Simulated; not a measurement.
Initial-state core-level shifts of the dubnium ion Db+ when its valence configuration changes from [Rn] 5f14 6d2 7s2. Method: Dirac Kohn-Sham, PBE, spin-unpolarised, spherical densities, finite nucleus; open shells are shared between the two j in proportion to 2j + 1; Fermi nuclear charge, rms radius 5.96 fm (estimated from 0.836 A^(1/3) + 0.57 fm); computed with a radial shooting solver on a logarithmic mesh with Libxc functionals. Shifts are changes of the shell-averaged eigenvalues in eV (positive: less bound); the change of the density at the nucleus, which sets a Mossbauer isomer shift, is in e/bohr^3, on a base of 1.878e+07.

valence,3s,4p,5s,5p,density at nucleus
5f13.5 6d2 7s2 7p0.5,-5.534,-5.471,-5.357,-5.253,+348
5f14 6d4,+2.758,+2.750,+2.758,+2.770,-1442
5f14 6d2.5 7s1.5,+0.751,+0.748,+0.749,+0.752,-386
5f14 6d1 7s2 7p1,-3.450,-3.444,-3.443,-3.448,+190
5f13.5 6d2.5 7s2,-3.793,-3.734,-3.621,-3.515,+251
5f13 6d3 7s2,-7.644,-7.515,-7.272,-7.051,+506
5f12 6d4 7s2,-15.520,-15.222,-14.666,-14.189,+1026
5f14 6d3 7s1,+1.461,+1.456,+1.459,+1.466,-754
5f13 6d2 7s2 7p1,-11.220,-11.081,-10.831,-10.613,+710

Run times: 10 timed runs behind this took 0.23 to 0.25 s of wall time each (median 0.24 s), on one thread (processor not recorded).
